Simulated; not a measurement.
Cost and result for the atomization energy of `N=C(N)Br` (7 atoms, 6 bonds).

Charge 0, multiplicity 1. Correlated methods include outer-core shells of Br, which these sets cover unevenly. Scalar relativity is left out up to krypton. The geometry is a stationary point of PBE0-D4/def2-TZVP. It is one conformer, not always the lowest. Program: an electronic-structure code. All runs use 4 threads of a server CPU on a shared host. Times are those of one run each, without the atoms' runs, and a repeat can differ threefold. Electronic energies, without spin–orbit coupling; frozen cores. CCSD(T)/CBS adds CCSD(T) − MP2 in def2-TZVPP to the MP2 limit, and its time is that of the two runs behind it. T1 = 0.011. With those shells the extrapolation isn't a true limit. HSE06 is the plane-wave form, built on full-range PBE exchange.

CCSD(T)/CBS is a level of theory with its own doubt, some kJ/mol a heavy atom from the limit and from the frozen cores, so smaller differences don't rank the functionals.

```csv
level,functions,wall time
LDA (SPW92)/def2-TZVPP,183,0.7 s
revPBE-D4/def2-TZVPP,183,1.1 s
BLYP-D4/def2-TZVPP,183,1.2 s
HSE06-D4/def2-TZVPP,183,1.8 s
CAM-B3LYP-D4/def2-TZVPP,183,1.8 s
CCSD(T)/def2-SVP,89,2.7 s
r2SCANh-D4/def2-TZVPP,183,2.9 s
B2PLYP/def2-TZVPP,183,3 s
B97M-V/def2-TZVPP,183,4.7 s
ωB97M-V/def2-TZVPP (with forces),183,6 s
MP2/def2-QZVPP,350,9 s
CCSD(T)/def2-TZVPP,183,43 s
CCSD(T)/CBS(def2),–,52 s
```

Q: What atomization energy does each give, and how far from CCSD(T)/CBS? (Estimate.)

A: Computed: 
```json
{"level": "LDA (SPW92)/def2-TZVPP", "atomization (kJ/mol)": "2965.8", "difference from CCSD(T)/CBS": "498.0", "per bond": "83.0"}
{"level": "revPBE-D4/def2-TZVPP", "atomization (kJ/mol)": "2519.4", "difference from CCSD(T)/CBS": "51.6", "per bond": "8.6"}
{"level": "BLYP-D4/def2-TZVPP", "atomization (kJ/mol)": "2528.8", "difference from CCSD(T)/CBS": "61.0", "per bond": "10.2"}
{"level": "HSE06-D4/def2-TZVPP", "atomization (kJ/mol)": "2505.5", "difference from CCSD(T)/CBS": "37.7", "per bond": "6.3"}
{"level": "CAM-B3LYP-D4/def2-TZVPP", "atomization (kJ/mol)": "2490.5", "difference from CCSD(T)/CBS": "22.7", "per bond": "3.8"}
{"level": "CCSD(T)/def2-SVP", "atomization (kJ/mol)": "2271.7", "difference from CCSD(T)/CBS": "-196.1", "per bond": "-32.7"}
{"level": "r2SCANh-D4/def2-TZVPP", "atomization (kJ/mol)": "2446.7", "difference from CCSD(T)/CBS": "-21.1", "per bond": "-3.5"}
{"level": "B2PLYP/def2-TZVPP", "atomization (kJ/mol)": "2452.0", "difference from CCSD(T)/CBS": "-15.8", "per bond": "-2.6"}
{"level": "B97M-V/def2-TZVPP", "atomization (kJ/mol)": "2473.3", "difference from CCSD(T)/CBS": "5.5", "per bond": "0.9"}
{"level": "ωB97M-V/def2-TZVPP (with forces)", "atomization (kJ/mol)": "2485.0", "difference from CCSD(T)/CBS": "17.2", "per bond": "2.9"}
{"level": "MP2/def2-QZVPP", "atomization (kJ/mol)": "2498.8", "difference from CCSD(T)/CBS": "31.0", "per bond": "5.2"}
{"level": "CCSD(T)/def2-TZVPP", "atomization (kJ/mol)": "2372.5", "difference from CCSD(T)/CBS": "-95.3", "per bond": "-15.9"}
{"level": "CCSD(T)/CBS(def2)", "atomization (kJ/mol)": "2467.8", "difference from CCSD(T)/CBS": "0.0", "per bond": "0.0"}
```

From r2SCAN to r2SCAN0 (25 % exact exchange), in def2-TZVPP and without D4, the atomization energy moves by −75.2 kJ/mol: exact exchange takes away binding that semilocal exchange gives to molecules. The D4 term adds +22.2 kJ/mol with B3LYP and +11.3 kJ/mol with PBE0; it sums over pairs of atoms, weighted by their polarisabilities, and B3LYP, whose exchange is more repulsive, gets the larger term. In def2-TZVPP, CCSD(T) changes the Hartree–Fock value by +844.7 kJ/mol (the triples alone add +62.8 kJ/mol) and MP2 changes it by +914.7 kJ/mol; breaking electron pairs costs correlation energy, which Hartree–Fock lacks.

B3LYP here is the variant with VWN-RPA as its local correlation; programs differ in this.
